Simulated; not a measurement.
Reactions of C2H8GeSi, SMILES `C=[C]([SiH3])[GeH3]`.

Calculated with an electronic-structure code (gas phase, PBE0-D4/def2-TZVP geometries, no zero-point term in ΔE). CBS: MP2 limit from def2 TZ/QZ plus the TZ coupled-cluster correction, frozen cores. This one scheme is used for every species, atoms too. Functionals use def2-TZVPP. Open shells (•) are unrestricted, without spin–orbit coupling. Spin–orbit coupling would lower the free atoms: a little for C, Si; clearly for Ge. For Ge outer-core shells are correlated without core-valence functions, so the limit isn't a true one: a few kJ/mol of doubt a bond, and 10 to 20 or more in all where bonds break to atoms. Scalar relativity is left out up to krypton. One conformer a species, not always the lowest.

```json
{"reaction": "`C=[C]([SiH3])[GeH3]` + NH₃ → `N[SiH3]` + `C=[CH][GeH3]`", "PBE-D4 (kJ/mol)": "-29", "B2PLYP (kJ/mol)": "-42", "CCSD(T)/CBS(def2) (kJ/mol)": "-35"}
{"reaction": "`C=[C]([SiH3])[GeH3]` + `NB(O)F` → `OB(F)[NH][GeH3]` + `C=C[SiH3]`", "PBE-D4 (kJ/mol)": "-15", "B2PLYP (kJ/mol)": "-25", "CCSD(T)/CBS(def2) (kJ/mol)": "-20"}
{"reaction": "`C=[C]([SiH3])[GeH3]` + `FC[SiH](S)Cl` → `FC[SiH]([SiH3])Cl` + `C=[C](S)[GeH3]`", "PBE-D4 (kJ/mol)": "83", "B2PLYP (kJ/mol)": "98", "CCSD(T)/CBS(def2) (kJ/mol)": "100"}
{"reaction": "`C=[C]([SiH3])[GeH3]` → 2 C• + Ge• + 8 H• + Si•", "PBE-D4 (kJ/mol)": "4001", "B2PLYP (kJ/mol)": "3945", "CCSD(T)/CBS(def2) (kJ/mol)": "4003"}
{"reaction": "`C=[C]([SiH3])[GeH3]` + H₂S → `C=[C](S)[GeH3]` + SiH₄", "PBE-D4 (kJ/mol)": "30", "B2PLYP (kJ/mol)": "35", "CCSD(T)/CBS(def2) (kJ/mol)": "40"}
{"reaction": "`C=[C]([SiH3])[GeH3]` + `C=C(F)S` → `C=C(F)S[SiH3]` + `C=[CH][GeH3]`", "PBE-D4 (kJ/mol)": "-55", "B2PLYP (kJ/mol)": "-55", "CCSD(T)/CBS(def2) (kJ/mol)": "-54"}
{"reaction": "`C=[C]([SiH3])[GeH3]` + CH₃SH → `C[S][GeH3]` + `C=C[SiH3]`", "PBE-D4 (kJ/mol)": "-54", "B2PLYP (kJ/mol)": "-54", "CCSD(T)/CBS(def2) (kJ/mol)": "-49"}
{"reaction": "`C=[C]([SiH3])[GeH3]` → `C1[CH2][GeH2][SiH2]1`", "PBE-D4 (kJ/mol)": "-66", "B2PLYP (kJ/mol)": "-41", "CCSD(T)/CBS(def2) (kJ/mol)": "-49"}
{"reaction": "`C=[C]([SiH3])[GeH3]` → `C=C[SiH2][GeH3]`", "PBE-D4 (kJ/mol)": "-35", "B2PLYP (kJ/mol)": "-26", "CCSD(T)/CBS(def2) (kJ/mol)": "-24"}
{"reaction": "`C=[C]([SiH3])[GeH3]` + `OCBCl` → `ClBC[O][GeH3]` + `C=C[SiH3]`", "PBE-D4 (kJ/mol)": "-13", "B2PLYP (kJ/mol)": "-27", "CCSD(T)/CBS(def2) (kJ/mol)": "-18"}
```

Largest T1 diagnostic: 0.013, for `C=C(F)S[SiH3]`.

Wall-clock times of runs on species here (3 to 12 atoms): PBE-D4/def2-TZVPP single point (20 runs), 0.2 to 3.1 s each; PBE0-D4/def2-TZVPP single point (20 runs), 0.25 to 3.8 s each; PBE0-D4/def2-TZVP relaxation (20 runs), 0.6 to 93 s each; PBE0-D4/def2-TZVP vibrational analysis (11 runs), 2.9 s to 2 min each; CCSD(T)/def2-TZVPP single point (20 runs), 0.3 s to 3.5 min each. They ran on 2 to 4 threads of various AMD EPYC, Arm Neoverse and Intel Xeon processors (where recorded). Some hosts were shared, and the program was a development build.
